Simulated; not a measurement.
Reactions of `CC[Si]O[SiH3]`.

Calculated with an electronic-structure code (gas phase, PBE0-D4/def2-TZVP geometries, no zero-point term in ΔE). CBS: MP2 limit from def2 TZ/QZ plus the TZ coupled-cluster correction, frozen cores. This one scheme is used for every species. Double bonds are as drawn, so ΔE can hold a change between cis and trans. Functionals use def2-TZVPP. For Ge outer-core shells are correlated without core-valence functions, which leaves a few kJ/mol of doubt a bond. Scalar relativity is left out up to krypton. One conformer a species, not always the lowest.

```json
{"reaction": "`CC[Si]O[SiH3]` + `C=CCl` → `[SiH3]/C=C/Cl` + `CC[Si]O`", "CCSD(T)/CBS(def2) (kcal/mol)": "21.1"}
{"reaction": "`CC[Si]O[SiH3]` + `C=CCl` → `CC[SiH]` + `C=C(Cl)O[SiH3]`", "CCSD(T)/CBS(def2) (kcal/mol)": "51.7"}
{"reaction": "`CC[Si]O[SiH3]` + `F[Si]S` → `CC[Si]F` + `[SiH3]O[Si]S`", "CCSD(T)/CBS(def2) (kcal/mol)": "-0.4"}
{"reaction": "`CC[Si]O[SiH3]` + `C[NH][Al]([Cl])[Cl]` → `CC[N](C)[Al]([Cl])[Cl]` + `[SiH]O[SiH3]`", "CCSD(T)/CBS(def2) (kcal/mol)": "?"}
{"reaction": "`CC[Si]O[SiH3]` + `CCBS` → `CCBS[SiH3]` + `CC[Si]O`", "CCSD(T)/CBS(def2) (kcal/mol)": "10.1"}
{"reaction": "`CC[Si]O[SiH3]` + `COCS` → `[SiH3]OCS` + `CC[Si]OC`", "CCSD(T)/CBS(def2) (kcal/mol)": "8.6"}
{"reaction": "`CC[Si]O[SiH3]` + H–F → `F[Si]O[SiH3]` + `CC`", "CCSD(T)/CBS(def2) (kcal/mol)": "-49.4"}
{"reaction": "`CC[Si]O[SiH3]` + `OC(O)=CF` → `O[Si]O[SiH3]` + `CC/C(O)=C/F`", "CCSD(T)/CBS(def2) (kcal/mol)": "?"}
{"reaction": "`CC[Si]O[SiH3]` + `CF` → `FC[SiH3]` + `CC[Si]O`", "CCSD(T)/CBS(def2) (kcal/mol)": "27.9"}
{"reaction": "`CC[Si]O[SiH3]` + `N=[C]1[CH2][GeH2]1` → `[SiH3]/N=[C]1/[CH2][GeH2]1` + `CC[Si]O`", "CCSD(T)/CBS(def2) (kcal/mol)": "?"}
```

Question: Fill in the missing values. (An estimate is asked.)

Answer: Computed: `CC[Si]O[SiH3]` + `C[NH][Al]([Cl])[Cl]` → `CC[N](C)[Al]([Cl])[Cl]` + `[SiH]O[SiH3]`: +14.4 kcal/mol; `CC[Si]O[SiH3]` + `OC(O)=CF` → `O[Si]O[SiH3]` + `CC/C(O)=C/F`: -51.5 kcal/mol; `CC[Si]O[SiH3]` + `N=[C]1[CH2][GeH2]1` → `[SiH3]/N=[C]1/[CH2][GeH2]1` + `CC[Si]O`: +10.0 kcal/mol.

Largest T1 diagnostic: 0.015, for `F[Si]S`.

Wall-clock times of runs on species here (2 to 15 atoms): PBE0-D4/def2-TZVPP single point (27 runs), 0.15 to 8.5 s each on 2 to 4 threads, plus one NVIDIA H100 GPU for one of the runs; PBE0-D4/def2-TZVP relaxation (27 runs), 0.76 s to 1.9 min each on 2 to 4 threads, plus one NVIDIA H100 GPU for one of the runs; CCSD(T)/def2-TZVPP single point (27 runs), 0.25 s to 15 min each on 2 to 4 threads, plus one NVIDIA H100 GPU for 5 of the runs; PBE0-D4/def2-TZVP vibrational analysis (23 runs), 1.2 s to 4.3 min each on 2 to 4 threads. They ran on various AMD EPYC, Arm Neoverse and Intel Xeon processors (where recorded). Some hosts and some GPUs were shared, and the program was a development build.
